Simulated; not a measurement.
Q: These are the eigenvalues of the occupied orbitals of an atom or ion with whole-number occupations (eV). Calculated with a radial shooting solver on a logarithmic mesh with Libxc functionals: scalar-relativistic Kohn-Sham, PBE, spin-unpolarised, spherical densities, finite nucleus; Fermi nuclear charge, rms radius of each element as measured or else 0.836 A^(1/3) + 0.57 fm.

1s: -133988.1
2s: -33400.06
2p: -29494.59
3p: -12861.93

Which element is it, and in what charge state? The configuration may be excited.

A: Z = 94, plutonium, charge +88: Pu88+ in [He] 2s2 2p1 3p1. The list shows which subshells hold electrons but not how many an open one holds; the 1s level, -4924 hartree, gives Z - s = 99.2 by -(Z - s)^2/2, which with screening and relativity narrows Z to a few neighbours, and the depths of the outer levels then fix element, charge and occupations together.

The run behind this took 0.06 s (wall time) on one thread (processor not recorded).
